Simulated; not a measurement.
Exchange energies: the exact (Fock) value of the Kohn-Sham orbitals and density-functional approximations, in hartree. Species: Mo [Kr] 4d5 5s1; He [He]; C4+ [He]; Rn3+ [Hg] 6p3; Re [Xe] 4f14 5d5 6s2. All-electron calculation, non-relativistic Kohn-Sham, PBE, spin-polarised, spherical densities, point nucleus. Program: a radial shooting solver on a logarithmic mesh with Libxc functionals. Every spin shell is full or empty, so the densities are truly spherical. Functionals are evaluated on that one density, not self-consistently.

functional        Mo        He       C4+      Rn3+        Re
exact       -119.804  -1.01337  -3.51491  -386.539  -309.923
LDA          -113.61  -0.87522   -3.0198   -372.15   -298.10
PBE          -119.33   -1.0051   -3.4525   -385.09   -309.19
PBEsol       -116.96  -0.95917   -3.3007   -379.65   -304.54
RPBE         -119.60   -1.0228   -3.5121   -385.52   -309.58
PW86         -119.75   -1.0247   -3.5154   -384.80   -309.16
WC           -118.75  -0.98351   -3.3824   -384.06   -308.28
AM05         -114.07  -0.90824   -3.1328   -372.87   -298.75
EV93         -119.64   -1.0677   -3.6592   -384.36   -308.74
APBE         -120.28   -1.0217   -3.5074   -387.29   -311.07

Cost: 5 timed runs behind this took 0.07 to 0.26 s of wall time each (median 0.18 s), on one thread (processor not recorded).
